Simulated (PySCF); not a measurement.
Several molecules and their computed UV-vis stick spectra, shuffled. The calculation used TDDFT B3LYP/def2-SVPD, vertical, gas phase, core orbitals frozen in the response (PySCF 2.14.0, density-fitted response routines). Geometries: PBE0-D3(BJ)/def2-SVP; one conformer of each isolated species. Triplets are in the Tamm–Dancoff approximation. Relativistic effects are left out although some hold elements past zinc.

A. `c1c(CF)c(C)ccc1`
B. `C=C[C@H]([SeH])CC`
C. `C[Se]CC1CC1`
D. `C#C[P@@H](=[Se])c1ccccc1`

Lowest singlet levels (six at most, fewer where fewer were computed) with oscillator strengths:

1. 267 nm (f 0.002); 255 nm (f 0.010); 214 nm (f 0.040); 200 nm (f 0.075); 198 nm (f 0.003); 193 nm (f 0.022); T1 4.19 eV
2. 270 nm (f 0.000); 230 nm (f 0.047); 228 nm (f 0.005); 213 nm (f 0.026); 199 nm (f 0.003); 196 nm (f 0.012); T1 4.22 eV
3. 235 nm (f 0.001); 210 nm (f 0.021); 196 nm (f 0.006); 189 nm (f 0.000); 183 nm (f 0.491); 182 nm (f 0.737)
4. 327 nm (f 0.000); 323 nm (f 0.012); 303 nm (f 0.008); 295 nm (f 0.031); 278 nm (f 0.001); 276 nm (f 0.006); T1 3.65 eV

Problem. Which spectrum belongs to which structure?

Solution. 1 = B, 2 = C, 3 = A, 4 = D.
- A: S1 at 5.28 eV, HOMO→LUMO+1 (52%), HOMO-1→LUMO (44%); Löwdin shares by element: HOMO carbon 72% or more (atoms not listed hold the other 28%); LUMO carbon 70% or more (atoms not listed hold the other 30%); HOMO -6.82 and LUMO -0.48 eV; point group Cs, 1 of its 6 listed states under f = 0.0005.
- B: S1 at 4.64 eV, HOMO→LUMO (77%), HOMO→LUMO+1 (21%); Löwdin shares by element: HOMO selenium 78%, carbon 9% or more, hydrogen 7% or more; LUMO carbon 55% or more, selenium 25% (atoms not listed hold the other 19%); HOMO -6.28 and LUMO -0.67 eV.
- C: S1 at 4.60 eV, HOMO→LUMO (97%); Löwdin shares by element: HOMO selenium 72%, carbon 18% or more; LUMO selenium 60%, carbon 17% or more (atoms not listed hold the other 23%); HOMO -5.77 and LUMO -0.06 eV.
- D: S1 at 3.79 eV, HOMO-1→LUMO (98%); Löwdin shares by element: HOMO selenium 76%, phosphorus 16%; LUMO carbon 44% or more, phosphorus 10% (atoms not listed hold the other 46%); HOMO -6.12 and LUMO -1.57 eV.
B and C have S1 within 0.04 eV of each other; their strongest listed levels stand at 6.21 eV (f 0.075) and 5.39 eV (f 0.047).

Timing: 4 timed runs behind this (TDDFT B3LYP/def2-SVPD; inputs of 16 to 18 atoms) took 68 s to 7.7 min of wall time each, on one thread of Arm Neoverse V2 (where recorded). Some hosts were shared with other jobs.
